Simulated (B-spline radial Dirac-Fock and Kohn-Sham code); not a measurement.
# Magnetic form factor of the 4f shell of Ac³⁶⁺

System: the Ac³⁶⁺ ion, configuration [Kr] 4d10 4f7.

Model: configuration-average Dirac-Fock orbitals. Program: a B-spline atomic structure program. ⟨j_K⟩ is the integral of the 4f radial density with the spherical Bessel function j_K(4πsr), s = sin θ/λ.

Hund's rules give S = 7/2, L = 0, J = 7/2 for 4f7, so g = 2.000, and the dipole approximation is F = ⟨j0⟩ + C₂⟨j2⟩ with C₂ = (2 − g)/g = 0.000.

```csv
s (Å⁻¹),⟨j0⟩,⟨j2⟩,⟨j4⟩,⟨j6⟩,F (dipole)
0,1.0000,0.0000,0.0000,0.0000,1.0000
0.05,0.9977,0.0009,0.0000,0.0000,0.9977
0.1,0.9907,0.0037,0.0000,0.0000,0.9907
0.15,0.9791,0.0083,0.0000,0.0000,0.9791
0.2,0.9632,0.0146,0.0001,0.0000,0.9632
0.25,0.9430,0.0225,0.0002,0.0000,0.9430
0.3,0.9190,0.0319,0.0004,0.0000,0.9190
0.35,0.8913,0.0425,0.0008,0.0000,0.8913
0.4,0.8603,0.0541,0.0013,0.0000,0.8603
0.45,0.8265,0.0667,0.0020,0.0000,0.8265
0.5,0.7902,0.0799,0.0029,0.0001,0.7902
0.6,0.7119,0.1073,0.0057,0.0002,0.7119
0.7,0.6288,0.1346,0.0097,0.0004,0.6288
0.8,0.5441,0.1603,0.0152,0.0009,0.5441
0.9,0.4608,0.1829,0.0221,0.0017,0.4608
1,0.3813,0.2016,0.0303,0.0028,0.3813
1.1,0.3076,0.2156,0.0395,0.0045,0.3076
1.2,0.2409,0.2247,0.0495,0.0066,0.2409
1.4,0.1315,0.2286,0.0700,0.0127,0.1315
1.6,0.0538,0.2166,0.0888,0.0209,0.0538
```

Radial moments of the shell: ⟨r²⟩ = 0.1273, ⟨r⁴⟩ = 0.02626, ⟨r⁶⟩ = 0.008035 in powers of bohr.

Values without a named source are computed, but for edge energies of neutral atoms, which are taken from tables.
